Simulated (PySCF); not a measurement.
Computed structure and properties of Tl(CCH)3

System: Tl(CCH)3 (singlet); start: template (C3v). Method: PySCF 2.14.0, RKS PBE, Tl def2-SVP with ECP60, C def2-SVP, H def2-SVP; non-relativistic Hamiltonian with scalar-relativistic core potentials where named; density fitting; no spin-orbit coupling.

Input of the relaxation:

```python
mol = gto.M(atom='''
Tl     0.00000     0.00000     0.26249
C      2.05362    -0.00002    -0.48531
C      3.19995    -0.00002    -0.90271
H      4.20541    -0.00003    -1.26881
C     -1.02680     1.77849    -0.48531
C     -1.59996     2.77125    -0.90271
H     -2.10268     3.64201    -1.26881
C     -1.02682    -1.77848    -0.48531
C     -1.60000    -2.77123    -0.90271
H     -2.10273    -3.64198    -1.26881''',
    basis={'Tl': 'def2-SVP', 'C': 'def2-SVP', 'H': 'def2-SVP'},
    ecp={'Tl': 'def2-SVP'},
    charge=0, spin=0)
mf = dft.RKS(mol, xc='PBE')
mf.grids.atom_grid = (50, 194)
mf = mf.density_fit()  # fitting sets: Tl def2-universal-JKFIT, C def2-universal-JKFIT, H def2-universal-JKFIT
mf.conv_tol = 1e-08; mf.max_cycle = 55
mf.kernel(dm0)  # dm0: converged density of the start geometry
# quasi-Newton relaxation in Cartesian coordinates to a largest gradient under 0.00045 Eh/bohr, steps kept in the point group
```

Run from Python with OMP_NUM_THREADS=2; the lines above give its settings. Where DIIS fails, smearing, a level shift and second-order steps follow.
It took 94 s on 2 threads of Arm Neoverse V1 (shared host), from the converged density of the start.

Course of the relaxation:

| step | energy above end (eV) | largest force component within the symmetry (eV/Å) |
| --- | --- | --- |
| 0 | 0.8796 | 2.411 |
| 1 | 0.4357 | 1.584 |
| 2 | 0.1500 | 0.937 |
| 3 | 0.0967 | 0.267 |
| 4 | 0.0689 | 0.342 |
| 5 | 0.0477 | 0.525 |
| 6 | 0.0340 | 0.257 |
| 7 | 0.0183 | 0.303 |
| 10 | 0.0035 | 0.144 |
| 11 | 0.0006 | 0.093 |
| 12 | 0.0001 | 0.012 |
| 13 | 0.0000 | 0.029 |
| 14 | 0.0000 | 0.024 |
| 15 | 0.0000 | 0.002 |
(The steps between are left out.)

Relaxed geometry (D3h):

```xyz
10

Tl    0.0000    0.0000   -0.7723
C     2.1318    0.0000   -0.7718
C     3.3613    0.0000   -0.7708
H     4.4443    0.0000   -0.7693
C    -1.0659    1.8462   -0.7718
C    -1.6806    2.9110   -0.7708
H    -2.2221    3.8489   -0.7693
C    -1.0659   -1.8462   -0.7718
C    -1.6807   -2.9110   -0.7708
H    -2.2222   -3.8489   -0.7693
```

```tsv
contact	Å
Tl1–C2 (CCH)	2.132
Tl1–C5 (CCH)	2.132
Tl1–C8 (CCH)	2.132
```

On the finer grid (75, 302):

```yaml
HOMO: -6.81 eV
LUMO: -2.87 eV
Dipole_about_the_centre_of_mass: 0.00 D
Set_of_Mulliken_populations_of_Tl1_outside_the_core_potential: s 3.18, p 7.46, d 10.08
D3_BJ_dispersion_energy_not_in_the_energies: -0.215 eV
```

```csv
atom,Mulliken (e),Löwdin (e),spin (e)
Tl1,0.29,0.44,0.00
C2,0.15,-0.16,0.00
C3,-0.27,-0.04,0.00
H4,0.02,0.05,0.00
C5,0.15,-0.16,0.00
C6,-0.27,-0.04,0.00
H7,0.02,0.05,0.00
C8,0.15,-0.16,0.00
C9,-0.27,-0.04,0.00
H10,0.02,0.05,0.00
```

On the grid (50, 194), as all that follows. Harmonic modes: a minimum within the noise of the softest modes; lowest 54 cm⁻¹ (negative: unstable), highest 3387 cm⁻¹, zero-point energy 1.432 eV.

Taking off one CCH (charge -1, singlet; the rest: singlet) in vacuum, both parts rigid, costs 9.52 eV; the small basis without counterpoise inflates it. Most of it is the attraction of opposite charges; other ways to part are cheaper, and one spin state was tried for the rest.

Rigid scan of CCH along the line from its metal:

distance to C2 (Å), energy (eV) and a bar:
```
     1.83      0.937 #########
     1.93      0.356 ###
     2.03      0.076 #
     2.13      0.000 
     2.23      0.060 #
     2.33      0.211 ##
     2.53      0.658 ######
     2.83      1.441 #############
     3.23      2.383 ######################
     3.73      3.234 ##############################
```

One start shape was tried, so this needn't be the lowest isomer.
